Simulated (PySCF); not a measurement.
# Distorted geometries of Tl(NC)3

Tl(NC)3 (singlet). PySCF 2.14.0, RKS PBE, Tl def2-SVP with ECP60, N def2-SVP, C def2-SVP; non-relativistic Hamiltonian with scalar-relativistic core potentials where named; density fitting; no spin-orbit coupling. Relaxed geometry:

```xyz
7

Tl    0.0000    0.0000    0.0000
N     2.1370    0.0000    0.0000
C     3.3320    0.0000    0.0000
N    -1.0685    1.8507    0.0000
C    -1.6660    2.8856    0.0000
N    -1.0685   -1.8507    0.0000
C    -1.6660   -2.8855    0.0000
```

Task: Order these distorted geometries by energy above the relaxed one, lowest first.
A.
```xyz
7

Tl   -0.0101    0.0118    0.0338
N     2.1420    0.0240   -0.0090
C     3.3292    0.0023    0.0089
N    -1.0751    1.8541   -0.0003
C    -1.6520    2.8217   -0.0273
N    -1.0331   -1.8314   -0.0469
C    -1.7009   -2.8825    0.0408
```
B.
```xyz
7

Tl    0.0200    0.0670    0.0796
N     2.1690    0.0398   -0.0607
C     3.3470    0.0648   -0.0302
N    -1.0853    1.7763   -0.0894
C    -1.7101    2.7829    0.0223
N    -1.0806   -1.8971   -0.0369
C    -1.6599   -2.8337    0.1152
```
C.
```xyz
7

Tl   -0.1010   -0.1297    0.2452
N     2.0821    0.1418   -0.1970
C     3.0897    0.0849   -0.1238
N    -1.1433    2.1192    0.0004
C    -1.4094    2.7968   -0.0439
N    -0.8279   -2.0469    0.0257
C    -1.6903   -2.9661    0.0934
```

Result: A (0.41 eV), B (0.60 eV), C (37.83 eV).

Task: Which forces (eV/Å) act in the one that lies 37.83 eV up?

Result: 
```
Tl     0.45    2.57   -0.19
N    -34.19    1.79   -2.16
C     33.98   -1.82    2.31
N     89.53 -227.79   15.12
C    -89.08  226.70  -14.95
N     -4.16   -5.10    0.14
C      3.46    3.65   -0.27
```
Forces carry noise of the integration grid, about 0.01 to 0.03 eV/Å.

Timing: 4 timed runs behind this (inputs of 7 atoms) needed 7.3 to 46 s of wall time each, on 2 threads of Arm Neoverse V1. The hosts were shared with other jobs.
